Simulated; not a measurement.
Program: an electronic-structure code.

input.yaml

```yaml
crystal:
  lattice:
    - [5.43058, 0.0, 0.0]
    - [4.072935, 7.05453, 0.0]
    - [0.0, 0.0, 16.43405]
  atoms:
    - { symbol: Ir, position: [0.1666667, 0.1111111, 0.0608493] }
    - { symbol: Ir, position: [0.6666667, 0.1111111, 0.0608493] }
    - { symbol: Ir, position: [0.1666667, 0.4444444, 0.0608493] }
    - { symbol: Ir, position: [0.6666667, 0.4444444, 0.0608493] }
    - { symbol: Ir, position: [0.1666667, 0.7777778, 0.0608493] }
    - { symbol: Ir, position: [0.6666667, 0.7777778, 0.0608493] }
    - { symbol: Ir, position: [-0.133844, 0.20196928, 0.19085878] }
    - { symbol: Ir, position: [0.33691314, 0.22136611, 0.18916149] }
    - { symbol: Ir, position: [-0.16348109, 0.54635165, 0.19180072] }
    - { symbol: Ir, position: [0.33781409, 0.55558418, 0.18528188] }
    - { symbol: Ir, position: [-0.14231115, 0.87228649, 0.20271063] }
    - { symbol: Ir, position: [0.35924237, 0.88535033, 0.19582252] }
    - { symbol: Ir, position: [-0.00367531, 0.01746852, 0.33112433] }
    - { symbol: Ir, position: [0.49216275, 0.00379004, 0.3269418] }
    - { symbol: Ir, position: [-0.00419349, 0.33232309, 0.32128892] }
    - { symbol: Ir, position: [0.51636275, 0.31508405, 0.31545162] }
    - { symbol: Ir, position: [0.03918421, 0.6325866, 0.31839656] }
    - { symbol: Ir, position: [0.53648079, 0.65279293, 0.32214711] }
    - { symbol: F, position: [0.47860052, -0.00084686, 0.4465402] }
basis:
  ecutwfc: 420.0
kpoints:
  mp_grid: { grid: [2, 2, 1] }
hamiltonian:
  xc: lda
  pseudopotentials: { kind: paw, paw: { folder: soft_1 } }
scf:
  occupations: { method: fermi_dirac, width: 0.15 }
  lower_state_search: "off"
  max_iter: 52
md:
  timestep: 2
  n_steps: 25
  ensemble: langevin
  temperature: 1800.0
  initial_velocities: maxwell_boltzmann
  seed: 833728
  constraints: [{ sites: [0, 1, 2, 3, 4, 5] }]
```

Launched with:

```bash
$ dft run input.yaml --threads 4 --pin off --max-ram 10240MiB --backend cpu --events-out ev --progress --plain --runs-dir out
```

Question: What does the program answer?

Answer: The program refused the input.

```
Error: YAML parse error: error: line 40 column 13: unknown variant `langevin`, expected one of nve, nve_milne, nvt_langevin, nvt_nose_hoover, npt_langevin
  --> <input>:40:13
   |
38 |   timestep: 2
39 |   n_steps: 25
40 |   ensemble: langevin
   |             ^ unknown variant `langevin`, expected one of nve, nve_milne, nvt_langevin, nvt_nose_hoover, npt_langevin
41 |   temperature: 1800.0
42 |   initial_velocities: maxwell_boltzmann
```

Time and hardware: the LDA dynamics run behind this (19 atoms in its input) lasted 0.03 s of wall time on 4 threads of Arm Neoverse V2. The host was shared, so the time is rough. The program was a development build.
